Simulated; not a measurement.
Gas-phase electronic energies from the program, PBE0-D4/def2-TZVP geometries. CCSD(T)/CBS adds triple-zeta CCSD(T) − MP2 to the extrapolated MP2 energy (def2 sets, frozen cores). This one scheme is used for every species. Elements past krypton have def2 core potentials. For Mo outer-core shells are correlated without core-valence functions, which leaves a few kJ/mol of doubt a bond. One conformer a species, not always the lowest.

`[CH3][Mo]([NH2])(=[O])=[S]` + HCl → `[CH3][Mo](=[O])(=[S])[Cl]` + NH₃  (ligand exchange at a Mo–N bond)

```csv
species,CCSD(T)/CBS(def2) energy (Eh)
`[CH3][Mo]([NH2])(=[O])=[S]`,-636.95679
HCl,-460.38127
`[CH3][Mo](=[O])(=[S])[Cl]`,-1040.85015
NH₃,-56.50880
```

(1) Work out ΔE.

Largest T1 diagnostic among the species: 0.025, so the coupled-cluster value is less sure than usual.

## Answers

(1) ΔE = (-1040.85015) + (-56.50880) − (-636.95679) − (-460.38127) = -0.02089 Eh = -13.1 kcal/mol.

At CCSD(T), def2-SVP lies +2.9 kcal/mol from the extrapolated value and def2-TZVPP +1.0 kcal/mol. Leaving LDA and LC-ωPBE aside and taking each functional with its dispersion term where it has one, the values, not all of them listed here, spread over 3.2 kcal/mol, from PBE-QIDH to CAM-B3LYP-D4. LDA lies +1.8 kcal/mol from PBE without D4.

Wall-clock times of runs on species here (2 to 10 atoms): PBE0-D4/def2-TZVPP single point (4 runs), 0.2 to 5.5 s each on 2 to 4 threads; PBE0-D4/def2-TZVP vibrational analysis (4 runs), 1.5 to 81 s each on 2 to 4 threads, plus one NVIDIA H100 GPU for one of the runs. They ran on AMD EPYC 7R13 or Intel Xeon 6975P-C (where recorded). Some hosts and some GPUs were shared, and the program was a development build.
